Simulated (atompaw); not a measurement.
PBE PAW (atompaw) dataset for S, scalar-relativistic all-electron reference.

atompaw 4.2.0.5 input, output lines left out:

```
S 16
GGA-PBE scalarrelativistic loggrid 1500 logderivrange -3 5 201
3 3 0 0 0 0
3 0 1
3 1 5
0 0 0
c
c
v
c
v
2
1.85 1.55 1.35 1.20
y
-0.1
n
y
2.6
n
y
0.4
y
2.2
n
custom polynom2 7 10 vanderbiltortho sinc
3 -0.5 troulliermartins
1.85
1.20
1.85
1.85
1.80
1.85
```

All-electron outer shells of the reference configuration (PBE, scalar-relativistic, ld1.x):

| shell | level (eV) | outermost node (bohr) | outermost maximum (bohr) |
| --- | --- | --- | --- |
| 2s | -213.15 | 0.13 | 0.39 |
| 2p | -157.93 | – | 0.33 |
| 3s | -17.93 | 0.60 | 1.40 |
| 3p | -7.56 | 0.58 | 1.59 |

Calculated quality:

- Cutoffs needed: 15 Ry and 18 Ry (the cutoffs (Ry, on a coarse ladder) from which the occupation-weighted sum of valence levels, in a spherical-Bessel basis at the reference potential, stays within 10 and 1 mRy of its value at 400 Ry)
- Ghost test: no extra level below or beside the all-electron valence levels (s, p, d, f tested) (spherical-Bessel basis up to 400 Ry, 20 bohr box)
- Lowest eigenvalue of the overlap operator: 0.18 (s channel)
- Overlap eigenvalues printed by atompaw (projector basis): 0.0315, 0.0528, 0.417, 42.7, 928, 5.06e+03
- Share of each valence orbital outside the PAW sphere: 3s 34 %, 3p 52 %

Generation and tests took about 1.4 s on one core of a shared server CPU.
